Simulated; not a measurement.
Input:
A basis named .json is the Basis Set Exchange file of that set.

Input:
```yaml
crystal:
  periodic: [false, false, false]
  atoms:
    - {symbol: Na, position_ang: [-0.00000000, -0.00000000, -0.91722285]}
    - {symbol: O, position_ang: [0.00000000, 0.00000000, 1.01503037]}
    - {symbol: H, position_ang: [0.00000000, 0.00000000, 1.96920848]}
basis:
  gaussian:
    orbitals: def2-TZVPPD.json
    fitting: {mean_field: def2-universal-jkfit, correlation: def2-TZVPPD-RIFIT.json}
total_charge: -1
magnetization: {spin_polarized: true, initial_magnetization: 1}
correlation: {method: mp2, electrons: outside_noble_gas}
```

Question: Predict the final energy.

Answer: -237.62106 Eh (RI-MP2/def2-TZVPPD). The basis has 92 functions.

This state (charge -1, doublet) is run at the relaxed geometry of the species with charge 0 and multiplicity 1.
